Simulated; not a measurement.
The numbers below are computed, except where a source is named.
Q: The bohrium ion Bh20+ is in [Hg] 5f(5/2: 6, 7/2: 1). Code: a radial shooting solver on a logarithmic mesh with Libxc functionals. Model: Dirac Kohn-Sham, relativistic LDA (MacDonald-Vosko exchange, VWN5 correlation), spin-unpolarised, spherical densities, finite nucleus; Fermi nuclear charge, rms radius of each element as measured or else 0.836 A^(1/3) + 0.57 fm. Sub-shells are occupied by j as written (lower j first in brackets). One electron is removed from 5d5/2, 5f5/2, 5f7/2, 6s1/2 in turn, with full relaxation. Which removal costs least, and what does each cost?

A: 5f7/2 456.67 eV; 5f5/2 462.56 eV; 6s1/2 487.13 eV; 5d5/2 632.14 eV. The 5f7/2 electron leaves first.

Time and hardware: 5 timed runs behind this needed 0.2 s of wall time each, on one thread (processor not recorded).
